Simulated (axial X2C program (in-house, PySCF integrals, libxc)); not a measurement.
# What spin–orbit coupling does to AtF⁺

All values were computed with an axial X2C code built on PySCF integrals. Spin-free means the one-electron spin-free X2C Hamiltonian; two-component (2c) means X2C with spin–orbit coupling and atomic mean-field two-electron Coulomb and Gaunt terms, so the difference of the two also holds small scalar two-electron terms. Basis: At dyall-cv3z [12s14p10d5f1g], F dyall-av3z [7s6p3d2f] (cores contracted in-house); Gaussian nuclei, density fitting, unrestricted open shells. Masses: At 209.987 u, F 18.998 u.

Spin-free state: M_S = 1/2, Λ = 1 (beyond evenly filled blocks: π+α, π+β, π-α); fragments At+ + F.

```json
{"level": "PBE0", "Re (Å)": "1.925", "ωe (cm⁻¹)": "678.2", "De (eV)": "2.601", "μ (D)": "-2.12"}
{"level": "r2SCAN", "Re (Å)": "1.937", "ωe (cm⁻¹)": "660.4", "De (eV)": "2.598", "μ (D)": "-1.95"}
```

Dipoles are positive if F is the positive end and refer to the centre of mass.

Q: Within this multiplet, which Ω should lie lowest by the rule for regular and inverted multiplets?

A: The open π shell holds three electrons, one hole, so the multiplet is inverted: Ω = Λ + 1/2 = 3/2. The PBE0 2c search agrees.

Two-component determinant lowest at the distance of the search:

Ω = 3/2 (⟨Sz⟩ = 0.55, ⟨Lz⟩ = 0.95 at PBE0); fragments At+ + F.

```csv
level,Re (Å),ωe (cm⁻¹),μ (D)
PBE0,1.966,620.5,-2.76
r2SCAN,1.977,603.7,-2.57
```

Q: From the two tables, how do the constants change at the PBE0 level (2c against spin-free)?

A: At the PBE0 level Re increases by 0.041 Å and ωe goes down by 57.7 cm⁻¹.

The state is one determinant whose occupation by symmetry is held fixed; it was picked as the lowest of a PBE0 search that is not exhaustive. De is counted from the lowest determinant-based energies of the atoms at the same level, without counterpoise correction. De is not given where an atomic determinant may have missed its ground term or J level, or where the truncated virtual space spoils (T). Density functionals use the spin component along the axis (collinear). The functionals have no current-density term, which raises determinants with orbital currents, atoms included. The stretched end of a curve changes character and is left out.

Cost: 4 timed runs behind this (inputs of 2 atoms) took 8.1 to 14 s of wall time each, on one thread of Arm Neoverse V2. The hosts were shared with other jobs, which can slow a run.
